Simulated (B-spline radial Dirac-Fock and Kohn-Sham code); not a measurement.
EELS cross sections of the Au O2 edge

System: the free gold atom in the configuration [Xe] 4f14 5d10 6s1. The computed values come from an atomic code on a B-spline grid: the first Born approximation with generalised oscillator strengths from a Dirac-Hartree-Slater potential (longitudinal and transverse terms; continuum final states only, so no white lines or fine structure). The edge is taken at 74.20 eV (tabulated value).

Input of the calculation (task.json; shells as n, l, electrons):

```json
{"items": [{
  "Z": 79,
  "q": 0,
  "cfg": [[1, 0, 2], [2, 0, 2], [2, 1, 6], [3, 0, 2], [3, 1, 6], [3, 2, 10], [4, 0, 2], [4, 1, 6], [4, 2, 10], [4, 3, 14], [5, 0, 2], [5, 1, 6], [5, 2, 10], [6, 0, 1]],
  "A": 197,
  "rrms": 5.4371,
  "do": "eels",
  "beams": [[60, 10], [60, 20], [60, 100], [80, 20], [80, 50], [100, 20], [100, 50], [100, 100], [120, 10], [120, 20], [200, 10], [200, 20], [300, 20], [300, 50]],
  "edges": {"O2": 74.2}
}]}
```

Command: `python xray2_run.py task.json out`

Edge shape dσ/dE in barn per eV:

| E − edge (eV) | 120 kV, 10 mrad | 120 kV, 20 mrad | 200 kV, 20 mrad |
| --- | --- | --- | --- |
| 1 | 710 | 834 | 642 |
| 3 | 713 | 842 | 649 |
| 6 | 673 | 803 | 621 |
| 10 | 595 | 725 | 563 |
| 15 | 499 | 631 | 493 |
| 20 | 419 | 555 | 438 |
| 30 | 293 | 430 | 347 |
| 40 | 199 | 317 | 263 |
| 50 | 136 | 232 | 198 |
| 65 | 79.3 | 148 | 133 |
| 80 | 48.6 | 97.3 | 92.4 |
| 100 | 27.2 | 57.6 | 58.7 |
| 125 | 14.7 | 31.6 | 34.8 |
| 150 | 8.90 | 18.4 | 21.2 |
| 200 | 4.25 | 7.59 | 8.65 |
| 250 | 2.57 | 4.09 | 4.30 |
| 300 | 1.76 | 2.69 | 2.63 |

For the first setting the maximum lies 3 eV above the edge. The intensity 300 eV above the edge is 0.25 % of the maximum.
